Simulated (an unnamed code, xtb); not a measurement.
One start relaxed at several levels (xtb for GFN2-xTB, else the unnamed code in def2-SVP; the unnamed code runs unrestricted): C6H17SSi2 (intended: SMILES [CH2][Si](C)(C)S[Si](C)(C)C), torsions set: Si2-S5-Si6-C7 = 180 deg, C3-Si2-S5-Si6 = -60 deg.

```xyz
26

C      2.1417    -1.1484     0.6645
Si     1.5928     0.5851     0.9335
C      0.2946     0.7976     2.3044
C      3.0798     1.7394     1.2081
S      0.4968     1.0703    -0.9349
Si    -1.1934    -0.2612    -1.2469
C     -2.0963     0.2006    -2.8627
C     -2.3077     0.0914     0.2528
C     -0.6611    -2.0918    -1.2491
H      1.4952    -1.9882     0.8576
H      3.0449    -1.3917     0.1330
H     -0.5937     0.2169     2.0765
H      0.6787     0.4605     3.2624
H     -0.0118     1.8348     2.4124
H      2.8184     2.7871     1.1044
H      3.8745     1.5213     0.5033
H      3.4785     1.5954     2.2069
H     -1.4794     0.0330    -3.7406
H     -3.0022    -0.3858    -2.9819
H     -2.3790     1.2494    -2.8590
H     -1.8147    -0.1912     1.1777
H     -2.5466     1.1478     0.3220
H     -3.2407    -0.4602     0.1881
H      0.1795    -2.2567    -0.5817
H     -1.4773    -2.7240    -0.9131
H     -0.3716    -2.4313    -2.2381
```
Charge 0, spin multiplicity 2.

PBE started from a stationary point reached with GFN2-xTB; B3LYP (VWN5) started from a stationary point reached with GFN2-xTB. Bonds are judged by distance (1.2 times the sum of covalent radii, 1.32 for bridging hydrogen, 1.5 where pieces are held stiffly; atoms across a flat four-ring of two O, N, S or halogen bridges, and doubly bridged s-block atoms, are not joined).

The multiplicity alone is fixed; the levels may sit in different spatial states.

```
level                                              first stationary point  lowering from it (kcal/mol)  final structure  point group  C–Si bonds (Å)  S–Si bonds (Å)   C–H bonds (Å)  lowest mode (cm⁻¹)  rough cost (core-s, shared machine)
------------  -----------------------------------------------------------  ---------------------------  ---------------  -----------  --------------  --------------  --------------  ------------------  -----------------------------------
GFN2-xTB      not proven a minimum (small imaginary modes left: 14i cm⁻¹)                          0.0       same bonds           C1  1.838 to 1.906  2.170 to 2.210  1.076 to 1.088                 14i                                    -
PBE                                                               minimum                          0.0       same bonds           C1  1.859 to 1.894  2.186 to 2.192  1.105 to 1.111                  38      3000 (from a pre-relaxed start)
B3LYP (VWN5)                                                      minimum                          0.0       same bonds           C1  1.858 to 1.890  2.184 to 2.189  1.097 to 1.104                  33      6000 (from a pre-relaxed start)
```

GFN2-xTB: Another start of this set ends 0.31 kcal/mol lower at this level (same bonds; that end against this one: another conformation, C–Si–C–H torsions 22/41/47/52/54° against 4/39/45/48°; C1).
GFN2-xTB: This xTB method has no spin polarisation; the multiplicity only sets the occupations.
PBE, B3LYP (VWN5): At the end point <S²> = 0.75.
